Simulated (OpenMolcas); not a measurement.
**At III: effect of correlating more closed shells**

| Item | Value |
| --- | --- |
| Program | OpenMolcas 26.06 |
| Basis | ANO-RCC-VTZP [8s7p5d3f2g] |
| Scalar Hamiltonian | DKH2, point nucleus |
| Active space | 3 electrons in 3 orbitals (6p) |
| State averaging | 2S+1 = 4 odd, 1 root; 2S+1 = 2 odd, 8 roots |
| Spin-orbit coupling | RASSI with atomic mean-field integrals over the reference wave functions, term energies averaged over their components |

Methods on the same reference wave functions:
A. CASSCF
B. SS-CASPT2, IPEA 0.25 Eh, imaginary shift 0.1 Eh (closed shells correlated: 6s)
C. SS-CASPT2, IPEA 0.25 Eh, imaginary shift 0.1 Eh (closed shells correlated: 5d 6s)
D. SS-CASPT2, IPEA 0.25 Eh, imaginary shift 0.1 Eh (closed shells correlated: 4f 5s 5p 5d 6s)

Energies in cm-1 above 6s2 6p3 4S* 3/2.

```
                 Level      A      B      C      D
6s2 6p3 4S* 3/2 [51 %]    0.0    0.0    0.0    0.0
6s2 6p3 2D* 3/2 [56 %]  20644  20120  20120  20140
       6s2 6p3 2D* 5/2  27951  26370  26260  26200
       6s2 6p3 2P* 1/2  38851  36250  35920  35710
6s2 6p3 2P* 3/2 [62 %]  57636  55730  55510  55380
```

Among B to D the level of the table that moves most is 6s2 6p3 2P* 1/2, by 540 cm-1 (lowest in D, highest in B). Moves below CASPT2's spread within the term are not significant.

From A to B the spin-free energies of the other terms of 6s2 6p3 shown, above 4S*, scale by factors of 0.80 to 0.84.

The lowest spin-free term lies below A's lowest term by 0.056 hartree in B, 0.501 hartree in C, 0.776 hartree in D.

What an inner shell adds also hangs on whether the basis holds functions to correlate it.

CASPT2 breaks the degeneracy within a term, and the mean is taken; among the terms shown or strongly mixed into the levels shown the widest spread is 190 cm-1 (6s2 6p3 2D*, D). Spin-orbit splittings of 6p shells tend to come out small when the coupling is added on scalar orbitals. With the s shell closed, the reference lacks s² → p² mixing. Levels of configurations outside the active space are missing.

A share in square brackets marks a mixed level and gives the weight of the term that names it, the lowest over the columns. * marks odd parity.

Run times: 4 timed runs behind this took 2.7 to 7.2 s of wall time each, on one thread (processor not recorded).
